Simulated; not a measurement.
`BCC=N` and `N=C[CH2][SnH3]` differ in one atom or group.

PBE0-D4/def2-TZVP geometries, multiplicity 1. Each molecule was computed in one conformer, which needn't be the lowest.

Elements past krypton have def2 core potentials.

```csv
property,`BCC=N`
HOMO energy (PBE0/def2-TZVPP) / eV,-7.56
LUMO energy (PBE0/def2-TZVPP) / eV,-1.64
HOMO energy (B3LYP/def2-TZVPP) / eV,-7.32
LUMO energy (PBE/def2-TZVPP) / eV,-2.66
size of the dipole moment (B3LYP/def2-TZVPP) / D,2.42
size of the dipole moment (PBE/def2-TZVPP) / D,2.28
```

(1) What does the change do to each property? (Estimate.)

## Answers

(1) The program gave:
| property | `N=C[CH2][SnH3]` | shift |
| --- | --- | --- |
| HOMO energy (PBE0/def2-TZVPP) / eV | -7.52 | 0.04 |
| LUMO energy (PBE0/def2-TZVPP) / eV | -0.44 | 1.20 |
| HOMO energy (B3LYP/def2-TZVPP) / eV | -7.30 | 0.02 |
| LUMO energy (PBE/def2-TZVPP) / eV | -1.44 | 1.22 |
| size of the dipole moment (B3LYP/def2-TZVPP) / D | 1.89 | -0.53 |
| size of the dipole moment (PBE/def2-TZVPP) / D | 1.79 | -0.49 |

Dipoles are sizes alone; their direction can turn.

B3LYP here is the variant with VWN-RPA as its local correlation; programs differ in this.

Positive LUMOs are unbound, so they and the gaps depend on the basis.

Wall times of runs on species here (10 to 11 atoms): PBE0-D4/def2-TZVPP single point (2 runs), 2.6 to 3.2 s each on 2 to 4 threads; PBE0-D4/def2-TZVP relaxation (2 runs), 25 to 67 s each on 2 to 4 threads; PBE0-D4/def2-TZVP vibrational analysis, 2.1 min on 2 threads. The processor was Arm Neoverse V1. The hosts were shared with other jobs. The program was a development build.
